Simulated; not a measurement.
## Molecular dynamics of C₂H₇FSi₂

Input:

```yaml
crystal:
  periodic: [false, false, false]
  atoms:
    - { symbol: F, position_ang: [1.261219, 1.006566, 1.983796] }
    - { symbol: C, position_ang: [0.187108, 0.554109, 1.204857] }
    - { symbol: Si, position_ang: [0.195747, -1.238818, 0.509163] }
    - { symbol: C, position_ang: [-0.408895, -0.558763, -1.139925] }
    - { symbol: Si, position_ang: [-0.035371, 1.203972, -0.591492] }
    - { symbol: H, position_ang: [-0.758489, 0.71798, 1.767613] }
    - { symbol: H, position_ang: [1.527693, -1.793551, 0.420198] }
    - { symbol: H, position_ang: [-0.670901, -2.191822, 1.169299] }
    - { symbol: H, position_ang: [0.138794, -0.903025, -2.019091] }
    - { symbol: H, position_ang: [-1.472243, -0.737532, -1.313196] }
    - { symbol: H, position_ang: [1.196667, 1.706463, -1.156649] }
    - { symbol: H, position_ang: [-1.084331, 2.179221, -0.800372] }
basis:
  gaussian: { orbitals: STO-3G }
hamiltonian:
  xc: pbe0
md:
  timestep: 4.0
  n_steps: 40
  ensemble: nve
  temperature: 300.0
  initial_velocities: maxwell_boltzmann
  seed: 267420
scf:
  lower_state_search: "off"
```

Launched with:

```bash
$ dft run input.yaml --threads 1 --pin off --max-ram 2048MiB --backend cpu --events-out ev --progress --plain --runs-dir out
```

It starts from a relaxed structure.

Output, in part (one step line in 2, the closing report, with atoms numbered from 0):

```
md step     0: t =     0.00 fs  T =   300.0 K  F+E_penalty+E_count = -20401.84564648 eV  E_kin = 0.387780 eV  conserved = -20401.45786648 eV  (12 SCF iters)
md step     2: t =     8.00 fs  T =  6409.7 K  F+E_penalty+E_count = -20397.46734251 eV  E_kin = 8.285117 eV  conserved = -20389.18222565 eV  (18 SCF iters)
md step     4: t =    16.00 fs  T = 28096.1 K  F+E_penalty+E_count = -20382.70734239 eV  E_kin = 36.316971 eV  conserved = -20346.39037103 eV  (30 SCF iters)
md step     6: t =    24.00 fs  T = 2054690.5 K  F+E_penalty+E_count = -20321.57388584 eV  E_kin = 2655.892881 eV  conserved = -17665.68100453 eV  (58 SCF iters)
md step     8: t =    32.00 fs  T = 7621171.6 K  F+E_penalty+E_count = -20350.08222475 eV  E_kin = 9851.126354 eV  conserved = -10498.95587093 eV  (265 SCF iters)
md step    10: t =    40.00 fs  T = 7620574.6 K  F+E_penalty+E_count = -20349.78089200 eV  E_kin = 9850.354595 eV  conserved = -10499.42629715 eV  (340 SCF iters)
md step    12: t =    48.00 fs  T = 7619873.7 K  F+E_penalty+E_count = -20348.48654441 eV  E_kin = 9849.448605 eV  conserved = -10499.03793927 eV  (189 SCF iters)
md step    14: t =    56.00 fs  T = 7621279.7 K  F+E_penalty+E_count = -20350.08387881 eV  E_kin = 9851.266038 eV  conserved = -10498.81784087 eV  (110 SCF iters)
md step    16: t =    64.00 fs  T = 7621663.7 K  F+E_penalty+E_count = -20349.95783710 eV  E_kin = 9851.762385 eV  conserved = -10498.19545249 eV  (131 SCF iters)
md step    18: t =    72.00 fs  T = 7620354.3 K  F+E_penalty+E_count = -20349.12071013 eV  E_kin = 9850.069826 eV  conserved = -10499.05088364 eV  (384 SCF iters)
md step    20: t =    80.00 fs  T = 7619458.8 K  F+E_penalty+E_count = -20347.69477133 eV  E_kin = 9848.912396 eV  conserved = -10498.78237519 eV  (115 SCF iters)
md step    22: t =    88.00 fs  T = 7620370.0 K  F+E_penalty+E_count = -20348.32635033 eV  E_kin = 9850.090156 eV  conserved = -10498.23619463 eV  (90 SCF iters)
md step    24: t =    96.00 fs  T = 7620851.3 K  F+E_penalty+E_count = -20349.87302528 eV  E_kin = 9850.712250 eV  conserved = -10499.16077499 eV  (119 SCF iters)
md step    26: t =   104.00 fs  T = 7621225.0 K  F+E_penalty+E_count = -20350.10181398 eV  E_kin = 9851.195413 eV  conserved = -10498.90640136 eV  (175 SCF iters)
md step    28: t =   112.00 fs  T = 7621629.8 K  F+E_penalty+E_count = -20349.54028246 eV  E_kin = 9851.718621 eV  conserved = -10497.82166103 eV  (169 SCF iters)
md step    30: t =   120.00 fs  T = 7620722.8 K  F+E_penalty+E_count = -20347.79502964 eV  E_kin = 9850.546148 eV  conserved = -10497.24888155 eV  (147 SCF iters)
md step    32: t =   128.00 fs  T = 7619852.5 K  F+E_penalty+E_count = -20347.88351941 eV  E_kin = 9849.421275 eV  conserved = -10498.46224479 eV  (202 SCF iters)
md step    34: t =   136.00 fs  T = 7619842.7 K  F+E_penalty+E_count = -20348.16207873 eV  E_kin = 9849.408538 eV  conserved = -10498.75354034 eV  (180 SCF iters)
md step    36: t =   144.00 fs  T = 7620348.7 K  F+E_penalty+E_count = -20348.99169819 eV  E_kin = 9850.062643 eV  conserved = -10498.92905551 eV  (123 SCF iters)
md step    38: t =   152.00 fs  T = 7620398.7 K  F+E_penalty+E_count = -20348.95884523 eV  E_kin = 9850.127294 eV  conserved = -10498.83155151 eV  (115 SCF iters)
md step    40: t =   160.00 fs  T = 7623406.1 K  F+E_penalty+E_count = -20344.89128070 eV  E_kin = 9854.014687 eV  conserved = -10490.87659375 eV  (349 SCF iters)
Total energy: -20344.89133212 eV, -747.6609661929 hartree
Atom 0 at     2.040009     0.879681     0.743896 Å, force     4.167509     2.115715     1.848765 eV/Å
Atom 1 at     0.989270     0.522445    -0.046959 Å, force    -1.141203     0.168368    -3.381771 eV/Å
Atom 2 at    -0.097461    -0.419215     0.849289 Å, force    -1.816470    -0.823738     3.547646 eV/Å
Atom 3 at   142.404690   -16.306785   -55.672531 Å, force    -0.000006     0.000004    -0.000001 eV/Å
Atom 4 at     1.625812     1.282463    -1.472832 Å, force     0.085895    -0.008034     0.136090 eV/Å
Atom 5 at   -96.552758    31.866969    66.245951 Å, force     0.000011    -0.000069    -0.000142 eV/Å
Atom 6 at    47.013277   -82.180582    -8.590397 Å, force     0.000006     0.000012     0.000002 eV/Å
Atom 7 at     1.147724     0.816544     2.816360 Å, force    -1.296538    -1.451341    -2.150038 eV/Å
Atom 8 at -1634.845801   202.075217   679.743956 Å, force     0.000001     0.000000    -0.000000 eV/Å
Atom 9 at   -95.050262   -15.701426   -26.784974 Å, force     0.000013     0.000076     0.000135 eV/Å
Atom 10 at    22.394846    18.318468   -21.298000 Å, force    -0.000660    -0.000290     0.000632 eV/Å
Atom 11 at    -9.301350     9.176849     9.092465 Å, force     0.001443    -0.000702    -0.001318 eV/Å
Dipole moment:    77.435834    -7.356664   -31.260175 e Å
```

The run went to its last step. The conserved energy changed by up to 830000 meV per atom, so the integration failed: the time step of 4 fs is too long for the fastest motions that this run met, and the later frames carry no physical meaning.

Parted: C2–H6 1.11 → 122.03 Å, Si3–C4 1.88 → 154.12 Å, Si3–Si5 2.69 → 3.36 Å, Si3–H7 1.45 → 94.83 Å, Si3–H8 1.45 → 2.64 Å, C4–Si5 1.88 → 151.87 Å. It ends as C + CFSi2 + H + H + H + H + H + H + H. Pairs count as bonded within 1.25 times the sum of covalent radii (0.12 Å more for H–H).

Last frame:

```xyz
12
Properties=species:S:1:pos:R:3
F 2.040 0.880 0.744
C 0.989 0.522 -0.047
Si -0.098 -0.419 0.849
C 142.405 -16.307 -55.672
Si 1.626 1.282 -1.473
H -96.553 31.867 66.246
H 47.013 -82.181 -8.590
H 1.148 0.817 2.816
H -1634.846 202.075 679.744
H -95.050 -15.701 -26.785
H 22.395 18.319 -21.298
H -9.301 9.177 9.092
```

The run took 2.5 min on 1 thread of Intel(R) Xeon(R) Platinum 8488C (Sapphire Rapids) (shared host), peak memory 0.14 GiB.
